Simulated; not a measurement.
Q: These are the eigenvalues of the occupied orbitals of an atom or ion with whole-number occupations (hartree). All-electron calculation, Dirac Kohn-Sham, PBE, spin-unpolarised, spherical densities, finite nucleus; Fermi nuclear charge, rms radius of each element as measured or else 0.836 A^(1/3) + 0.57 fm. Program: a radial shooting solver on a logarithmic mesh with Libxc functionals.

orbital  eigenvalue
1s1/2     -4876.021
2s1/2     -1051.159
2p1/2     -1022.463
2p3/2     -847.3613
3s1/2     -376.3427
3p1/2     -363.5162
3p3/2     -320.8548
3d3/2     -301.2899
3d5/2     -292.6724
4s1/2     -187.2740

Which element is it, and in what charge state? The configuration may be excited. Open shells, if any, fill j = l - 1/2 first.

A: Z = 96, curium, charge +66: Cm66+ in [Ar] 3d10 4s2. The list shows which subshells hold electrons but not how many an open one holds; the 1s level, -4876 hartree, gives Z - s = 98.8 by -(Z - s)^2/2, which with screening and relativity narrows Z to a few neighbours, and the depths of the outer levels then fix element, charge and occupations together.

The calculation behind this took 0.07 s of wall time on one thread (processor not recorded).
